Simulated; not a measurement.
C₂H₅CuO⁺, that is Cu(C2H4)(OH) with one electron fewer, relaxed as a doublet with UKS PBE0-D4/def2-SVP, starting from the PBE0-D4/def2-SVP geometry of the neutral singlet. Force threshold 0.02 eV/Å.

Start:

Cartesian coordinates in Å:
```
Cu 0.2319 -0.8253 -0.1877
C -0.9466 0.7625 0.2031
C 0.3615 1.0585 0.5174
H -1.3845 1.0693 -0.7529
H -1.6534 0.4300 0.9711
H 0.7323 0.9697 1.5444
H 1.0025 1.6093 -0.1793
O 0.7055 -2.4844 -0.5956
H 0.9507 -2.5897 -1.5205
```

| step | energy (eV) | largest force component (eV/Å) | SCF passes |
| --- | --- | --- | --- |
| 1 | -48813.6747 | 1.174 | 117 |
| 2 | -48813.8160 | 0.501 | 66 |
| 3 | -48813.9030 | 0.457 | 72 |
| 4 | -48813.9142 | 0.406 | 70 |
| 5 | -48813.9205 | 0.044 | 79 |
| 6 | -48813.9335 | 0.287 | 79 |
| 7 (rejected) | -48813.8029 | 2.409 | 77 |
| 8 | -48813.9505 | 0.301 | 77 |
| 9 | -48813.9670 | 0.280 | 74 |
| 10 | -48813.9690 | 0.622 | 79 |
| 11 | -48813.9751 | 0.448 | 73 |
| 12 | -48813.9833 | 0.169 | 69 |
| 13 | -48813.9850 | 0.064 | 73 |
| 14 | -48813.9857 | 0.144 | 68 |
| 15 | -48813.9860 | 0.024 | 70 |
| 16 | -48813.9862 | 0.021 | 70 |
| 17 | -48813.9864 | 0.024 | 72 |
| 18 | -48813.9864 | 0.008 | 64 |

Force components are those of the run's own axes.

End:

```xyz
9

Cu    0.3615   -0.7954   -0.2985
C    -0.9573    0.8317    0.2170
C     0.3077    1.1643    0.5963
H    -1.3628    1.1444   -0.7541
H    -1.6615    0.3693    0.9210
H     0.6651    0.9796    1.6177
H     0.9643    1.7529   -0.0580
O     1.0630   -2.3470   -0.9017
H     0.6200   -3.1000   -1.3397
```

By distances, no bond broke or formed. The bond that changes most is Cu1–C2, from 2.02 to 2.16 Å (atoms count from 1).

No frequencies were taken in this run, so the end may be a saddle point.

Hardware: 4 threads of Arm Neoverse N1 on a shared host. Wall time 2 min.
